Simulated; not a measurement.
Species: 3-methoxyprop-1-en-2-ylsilane, C₄H₁₀OSi, charge 0, multiplicity 1. 
Structure (B3LYP-D3(BJ)/def2-TZVP minimum search):
```xyz
16

C     -0.6806     1.6214     0.3121
C     -0.6244     0.3056     0.1075
Si    -2.1877    -0.7213     0.1055
C      0.6760    -0.4085    -0.1281
O      1.7711     0.4764    -0.1016
C      3.0036    -0.1730    -0.3208
H      0.2147     2.2308     0.3165
H     -1.6234     2.1272     0.4811
H     -3.3478     0.1633     0.3531
H     -2.3602    -1.4134    -1.1966
H     -2.1295    -1.7693     1.1554
H      0.8067    -1.1920     0.6362
H      0.6366    -0.9295    -1.0987
H      3.2018    -0.9282     0.4506
H      3.7818     0.5874    -0.2821
H      3.0298    -0.6629    -1.3026
```
Charge 0, spin multiplicity 1.

Dipole moments at this geometry, in debye (magnitudes).

```tsv
level	program	dipole (D)
PBE/def2-TZVPD	unnamed code	1.22
r2SCAN/def2-TZVPD	unnamed code	?
PBE0/def2-TZVPD	unnamed code	1.23
BHLYP/def2-TZVPD	unnamed code	1.26
r2SCANh/def2-TZVPD	unnamed code	1.24
CAM-B3LYP/def2-TZVPD	unnamed code	1.26
LC-wPBE/def2-TZVPD	unnamed code	1.26
wB97M-V/def2-TZVPD	unnamed code	1.22
wB97X-V/def2-TZVPD	unnamed code	1.23
CCSD(T)/aug-cc-pV(D+d)Z	unnamed code	?
```

Task: What belongs in the gaps?

Result: 
- r2SCAN/def2-TZVPD, dipole (D): 1.24
- CCSD(T)/aug-cc-pV(D+d)Z, dipole (D): 1.20
